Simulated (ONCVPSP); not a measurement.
Before and after: ONCV potential for Th (Z = 90)

- Element: Th
- Generator: ONCVPSP 4.0.1
- Type: optimised norm-conserving Vanderbilt (ONCV)
- Functional: LDA (Perdew-Zunger)
- Relativity: scalar-relativistic
- Frozen core: [Xe] 4f14 5d10
- Valence charge: 12
- Reference configuration: 6s2 6p6 6d2 7s2
- Partial waves: 6s+7s: rc 2.35 bohr, ncon 3, nbas 6, qcut 3.8 1/bohr, 2 projectors; 6p: rc 2.05 bohr, ncon 3, nbas 6, qcut 4 1/bohr, 2 projectors, debl 2.2 Ha; 6d: rc 2.90 bohr, ncon 4, nbas 7, qcut 3.5 1/bohr, 3 projectors, debl 2.8 Ha; f scattering state at 0.17 Ha: rc 2.35 bohr, ncon 3, nbas 7, qcut 5.2 1/bohr, 3 projectors, debl 3.3 Ha
- Local potential: polynomial inside 2.05 bohr (lpopt 5, dvloc0 3 Ha)
- Core correction: Teter function, fcfact 2.25, rcfact 1.7

In the f channel the program set the typed energies aside and used -0.147, 3.153, 6.453 Ha.

Change: local potential polynomial inside 2.05 bohr (lpopt 5, dvloc0 9 Ha).

Cutoffs: the cutoffs (Ha) at which the residual kinetic energy of the hardest occupied pseudo-wave falls to 1 and 0.1 mHa per electron; they do not see the model core or the augmentation charge, which bear on the density cutoff. Errors are all-electron minus pseudo energies relative to the spin-unpolarised reference configuration.

Q: What does the change do?

A: The potential gets neither clearly harder nor softer (14 Ha and 32 Ha → 14 Ha and 32 Ha); a bound ghost appears in p, which as a rule spoils a file; the errors of the 4 common tests hardly move; the range in which the s phases agree widens (upper end 2.5 → 4.5); the range in which the p phases agree widens (upper end 3.0 → at the end of the scan). In the separable form a ghost depends on how the local part lies against the semilocal potential of the channel, so the choice of the local part can create or remove one.

| quantity | base | changed |
| --- | --- | --- |
| cutoff, loose | 14 Ha | 14 Ha |
| cutoff, tight | 32 Ha | 32 Ha |
| bound ghosts | none | p |
| GHOST(+) flags under 300 eV | none | none |
| error for 6s2 6p6 6d2 7s1, meV [ΔE 7.09 eV] | -4.8 | -4.9 |
| error for 6s2 6p6 6d2 7s0, meV [ΔE 19.57 eV] | -22 | -22 |
| error for 6s2 6p6 6d1 7s0, meV [ΔE 38.60 eV] | -33 | -34 |
| error for 6s2 6p6 6d2 7s1.5, meV [ΔE 2.90 eV] | -1.5 | -1.5 |
| s: phases at 2.38 bohr within 0.05 rad from the reference energy up to (Ha; the scan ends near 5) | 2.5 | 4.5 |
| p: phases at 2.08 bohr within 0.05 rad from the reference energy up to (Ha; the scan ends near 5) | 3.0 | to the end of the scan |
| d: phases at 2.94 bohr within 0.05 rad from the reference energy up to (Ha; the scan ends near 5) | to the end of the scan | to the end of the scan |
| f: phases at 2.38 bohr within 0.05 rad from the reference energy up to (Ha; the scan ends near 5) | to the end of the scan | to the end of the scan |
| rms error of d²Exc/dni dnj with the model core, mHa | 0.85 | 0.85 |

Base: The cutoffs count occupied waves only; projector 2 of the f channel, the hardest unoccupied one, needs 65 Ha at the loose tolerance. Changed file: The cutoffs count occupied waves only; projector 2 of the f channel, the hardest unoccupied one, needs 65 Ha at the loose tolerance. A true bound ghost makes a file unfit for plane-wave use even where its test errors are small: the radial tests pick states by their node count and pass the ghost by.

Run times: of two timed runs behind this, the shorter took 5.4 s of wall time and the longer 5.5 s, on one thread (processor not recorded).
